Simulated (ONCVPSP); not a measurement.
**revPBE ONCV dataset for lead, scalar-relativistic all-electron reference.**

```
Element                 : Pb (Z = 82)
Generator               : ONCVPSP 4.0.1
Type                    : optimised norm-conserving Vanderbilt (ONCV)
Functional              : revPBE
Relativity              : scalar-relativistic
Frozen core             : [Xe] 4f14 5d10
Valence charge          : 4
Reference configuration : 6s2 6p1.5 (charge +0.5)
Partial waves           : 6s: rc 2.15 bohr, ncon 5, nbas 9, qcut 3.9 1/bohr, 3 projectors, debl 2.6 Ha; 6p: rc 2.45 bohr, ncon 5, nbas 9, qcut 3.1 1/bohr, 2 projectors, debl 2 Ha; d scattering state at 0.38 Ha: rc 1.85 bohr, ncon 4, nbas 8, qcut 5.1 1/bohr, local
Local potential         : the d channel
Core correction         : polynomial model core, fcfact 0.6
```

All-electron outer shells of the reference configuration (revPBE, scalar-relativistic, ld1.x):

| shell | level (eV) | outermost node (bohr) | outermost maximum (bohr) |
| --- | --- | --- | --- |
| 5p | -89.44 | 0.49 | 0.89 |
| 5d | -24.78 | 0.52 | 1.07 |
| 6s | -15.39 | 1.01 | 1.95 |
| 6p | -6.44 | 1.18 | 2.57 |

Is a potential produced?

No. ONCVPSP 4.0.1 stopped with "ERROR pspot: first pseudo wave function has node, program will stop": the optimised pseudo-wave of the first projector has a node, so the radial equation cannot be inverted for a potential. It happened in the s channel.

The ONCVPSP run behind this lasted 0.45 s of wall time on one thread (processor not recorded).
